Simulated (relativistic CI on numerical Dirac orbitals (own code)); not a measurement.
# Charge states of curium

Computed by Dirac-Coulomb-Breit CI, separate exchange-only KLI orbitals for each configuration, model QED (radiative potential, 1s self-energy scaled to tabulated hydrogen-like ionisation energies), valence Slater integrals scaled by 0.9 (own radial code, finite nucleus).

Each species is treated in one configuration, given outside its closed core. Radial values are for the open shell of highest l, unscaled and averaged over j; ζ includes the Breit term. Labels give the leading LS character, summed over repeated terms.

```
  Ion  Configuration  Its lowest level  LS weight (%)   ζ (cm⁻¹)  F² (cm⁻¹)  F⁴ (cm⁻¹)       Next level    E (cm⁻¹)
Cm53+            4d7            4F_9/2             54     225700     338300     230400  J = 3/2 (mixed)       54346
Cm54+            4d6     J = 4 (mixed)             42     228600     340000     231600    J = 2 (mixed)       34822
Cm55+            4d5                 ?              ?          ?          ?          ?                ?           ?
Cm56+            4d4              3P_0             62     234400     343300     234000             5D_1      542690
Cm57+            4d3   J = 3/2 (mixed)             42     237400     345000     235200           4F_5/2      552110
Cm58+            4d2              3F_2             71     240300     346700     236300             3P_0      100020
Cm59+             4d            2D_3/2            100     243300                                 2D_5/2      609630
Cm60+   3d10 4s2 4p6              1S_0            100                                                              
Cm61+   3d10 4s2 4p5           2P°_3/2            100  2.071e+06                                2P°_1/2  3.1081e+06
Cm62+   3d10 4s2 4p4              3P_2             68  2.091e+06     354200                        1S_0      100610
Cm63+   3d10 4s2 4p3   J = 3/2 (mixed)             49  2.111e+06     355500                     4S°_3/2  3.0914e+06
Cm64+   3d10 4s2 4p2              3P_0             68  2.131e+06     356700                        3P_1  3.1319e+06
Cm65+    3d10 4s2 4p           2P°_1/2            100  2.151e+06                                2P°_3/2  3.2275e+06
Cm66+       3d10 4s2              1S_0            100                                                              
Cm67+        3d10 4s            2S_1/2            100                                                              
Cm68+           3d10              1S_0            100                                                              
Cm69+            3d9            2D_5/2            100     746100                                 2D_3/2  1.8691e+06
Cm70+            3d8              3F_4             83     756600     814400     525700    J = 2 (mixed)      101450
Cm71+            3d7            4F_9/2             52     767300     819700     529300  J = 3/2 (mixed)      149100
Cm72+            3d6     J = 4 (mixed)             43     778000     825000     532900    J = 2 (mixed)       97121
Cm73+            3d5   J = 5/2 (mixed)             29     788900     830200     536400  J = 5/2 (mixed)   1.826e+06
Cm74+            3d4              3P_0             62     799900     835500     540000             5D_1  1.8987e+06
Cm75+            3d3   J = 3/2 (mixed)             44     811100     840700     543500           4F_5/2  1.9281e+06
Cm76+            3d2              3F_2             70     822400     845900     547100             3P_0      263050
```

Question: Fill in the row of Cm55+.

Answer: Its lowest level J = 5/2 (mixed); LS weight (%) 28; ζ (cm⁻¹) 231500; F² (cm⁻¹) 341700; F⁴ (cm⁻¹) 232800; Next level J = 5/2 (mixed); E (cm⁻¹) 515750.

Run times: 24 timed runs behind this took 0.03 to 0.06 s of wall time each (median 0.04 s), on one thread (processor not recorded).
